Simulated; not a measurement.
The neptunium ion Np38+, configuration [Kr] 4d10 4f9. Calculated with a radial shooting solver on a logarithmic mesh with Libxc functionals: scalar-relativistic Kohn-Sham, PBEsol, spin-polarised, spherical densities, finite nucleus; open shells are filled with parallel spins first (spin-orbit coupling, left out, can overturn this in heavy ions); Fermi nuclear charge, rms radius 5.7436 fm.

Unscreened Slater integrals over Kohn-Sham orbitals (cm^-1). They are taken over the spin-up orbitals.

integral,value
"F0(4f,4f)",631880
"F2(4f,4f)",334790
"F4(4f,4f)",218480
"F6(4f,4f)",159850
"F0(4f,4d)",606280
"F2(4f,4d)",302760
"F4(4f,4d)",196740
"G1(4f,4d)",317210
"G3(4f,4d)",216660
"G5(4f,4d)",158520
"F0(4f,4p)",611200
"F2(4f,4p)",309570
"G2(4f,4p)",250900
"G4(4f,4p)",182630
"F0(4d,4d)",593030
"F2(4d,4d)",302660
"F4(4d,4d)",205430
"F0(4d,4p)",596890
"F2(4d,4p)",306410
"G1(4d,4p)",383820
"G3(4d,4p)",244580
"F0(4p,4p)",602250
"F2(4p,4p)",314010

Derived for the open shells (J is the average intra-shell exchange parameter used in DFT+U). 4f: F4/F2 = 0.653, F6/F2 = 0.477, J = (286 F2 + 195 F4 + 250 F6)/6435 = 27710 cm^-1.

The calculation behind this needed 0.19 s on one thread (processor not recorded).
